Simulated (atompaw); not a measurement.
**Scattering properties, PAW (atompaw) potential for iridium**

atompaw 4.2.0.5 input, output lines left out:

```
Ir 77
LDA-PW scalarrelativistic loggrid 2001 logderivrange -3 5 201
6 6 5 4 0 0
6 0 1.75
6 1 0
5 2 7
0 0 0
c
c
c
c
c
v
c
c
c
c
v
c
c
v
c
2
3.00 2.80 2.85 2.20
y
1.35
n
y
1.3
n
y
2.95
n
custom rrkj gramschmidtortho besselshape
bessel
3.00
2.30
3.00
3.00
3.00
3.00
```

The phase is arctan(r·u′/u) with u = r·R(r), unwrapped; energies in Ry, scanned from -3 to 5 Ry. A pole is an energy at which the radial function vanishes at the test radius. The pseudo phase is shifted by a multiple of π to meet the all-electron one at the reference energy, and phase errors are pseudo minus all-electron; the curves can meet again beyond the range given. Levels narrower than the energy grid can be missing from the lists of poles.

Task: For each channel, where are the poles, and over which energies does the pseudopotential scatter like the atom?

Result:

```csv
channel,radius (bohr),reference energy (Ry),"poles, all-electron","poles, pseudo",unbroken range about the reference energy with phases within 0.05 rad,phase error 1 Ry above the reference energy (rad)
s,3.00,-0.61,0.50,"0.50, 4.83",below 2.8,-0.000
p,3.00,-0.20,1.80,1.79,below 3.6,-0.000
d,3.00,-0.68,"-0.49, 4.07","-0.46, 4.32",-0.8 to 0.0,+0.073
```

Phases in the d channel:

| E (Ry) | all-electron | pseudo |
| --- | --- | --- |
| -3.00 | 1.371 | 1.394 |
| -2.76 | 1.361 | 1.385 |
| -2.52 | 1.350 | 1.376 |
| -2.28 | 1.336 | 1.364 |
| -2.04 | 1.318 | 1.349 |
| -1.80 | 1.294 | 1.329 |
| -1.56 | 1.260 | 1.300 |
| -1.32 | 1.202 | 1.250 |
| -1.08 | 1.068 | 1.133 |
| -0.84 | 0.316 | 0.432 |
| -0.60 | -1.419 | -1.410 |
| -0.36 | -1.663 | -1.632 |
| -0.12 | -1.757 | -1.712 |
| 0.12 | -1.825 | -1.766 |
| 0.36 | -1.893 | -1.816 |
| 0.60 | -1.975 | -1.873 |
| 0.84 | -2.093 | -1.949 |
| 1.08 | -2.289 | -2.068 |
| 1.32 | -2.653 | -2.288 |
| 1.56 | -3.272 | -2.761 |
| 1.80 | -3.857 | -3.546 |
| 2.04 | -4.185 | -4.083 |
| 2.28 | -4.361 | -4.330 |
| 2.52 | -4.466 | -4.458 |
| 2.76 | -4.535 | -4.534 |
| 3.00 | -4.585 | -4.585 |
| 3.24 | -4.623 | -4.622 |
| 3.48 | -4.654 | -4.650 |
| 3.72 | -4.680 | -4.672 |
| 3.96 | -4.703 | -4.690 |
| 4.20 | -4.723 | -4.706 |
| 4.44 | -4.742 | -4.719 |
| 4.68 | -4.761 | -4.731 |
| 4.92 | -4.780 | -4.742 |

Time and hardware: the atompaw run behind this took 5.6 s on one thread (processor not recorded). Command: `atompaw < Ir.input > Ir.log`.
